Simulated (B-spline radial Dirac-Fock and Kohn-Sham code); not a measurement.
ΔSCF core binding energies without Breit or QED terms, calculated with a B-spline atomic structure program.

A sound run for neutral mendelevium, [Rn] 5f13 7s2: The ground state converged in 12 iterations, with total energy -35792.95034 Ha, virial ratio 1.77201 and highest orbital energy -5.62 eV. ΔSCF binding energies: K (1s) 146553.6 eV, L3 (2p3/2) 21439.4 eV, M5 (3d5/2) 4631.0 eV.

A second run, with one unsound setting: The ground state had not converged after 5 iterations, with total energy -35792.92470 Ha, virial ratio 1.77184 and highest orbital energy -5.68 eV. ΔSCF binding energies: K (1s) 146552.9 eV, L3 (2p3/2) 21438.7 eV, M5 (3d5/2) 4630.3 eV (not all states converged, so these are not final).

```
iter   energy (Ha)        error
   1   -35789.14500740  5.25e+00
   2   -35765.50327949  6.59e-01
   3   -35787.96909281  4.90e-01
   4   -35792.74029102  8.71e-02
   5   -35792.92470214  3.84e-02
```

Problem. Which fault fits the second run best?
A. functional not served
B. box too small
C. too few iterations
D. spline order too low

Solution. C. The input had maxit = 5: maxit ends the run before self-consistency.
